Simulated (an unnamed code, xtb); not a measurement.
One start, two levels: SiCl(OH)3, start shape: seesaw, trans O/O.

```xyz
8

Si     0.2143    -0.3887     0.1138
O      0.7851     0.8214     1.3875
H      0.9582     0.4432     2.2638
O     -0.3566    -1.5987    -1.1598
H     -0.5296    -1.2204    -2.0361
O      0.1168     0.9703    -1.1335
H      0.3668     1.8477    -0.8042
Cl    -1.5551    -0.8747     1.3686
```
Charge 0, spin multiplicity 1.

With GFN2-xTB in xtb the first stationary point (minimum) lies 76.2 kcal/mol below the start; the intended bonds are there, in a shape that is tetrahedral; point group C3.

Q: What does PBE0-D3(BJ)/def2-TZVP, restricted as run in the unnamed code give from the same start?

A: The same connectivity: the first stationary point (minimum) lies 94.0 kcal/mol below the start; the intended bonds are there, in a shape that is tetrahedral; point group C1.
Bonds (Å): Si1–O2 1.629, Si1–O4 1.621, Si1–O6 1.623, Si1–Cl8 2.042, O2–H3 0.958, O4–H5 0.959, O6–H7 0.959; angles (°): O2–Si1–O4 115.1, O2–Si1–O6 107.0, O2–Si1–Cl8 108.5, O4–Si1–O6 108.4, O4–Si1–Cl8 105.1, O6–Si1–Cl8 113.1, Si1–O2–H3 117.7, Si1–O4–H5 116.8, Si1–O6–H7 117.1. PBE0-D3(BJ): Another start of this set ends 0.47 kcal/mol lower at this level (tetrahedral; that end against this one: another conformation, Cl–Si–O–H torsions 54° against 42/80/162°; C3). Bonds are judged by distance (1.2 times the sum of covalent radii, 1.32 for bridging hydrogen, 1.5 where pieces are held stiffly; atoms across a flat four-ring of two O, N, S or halogen bridges, and doubly bridged s-block atoms, are not joined).
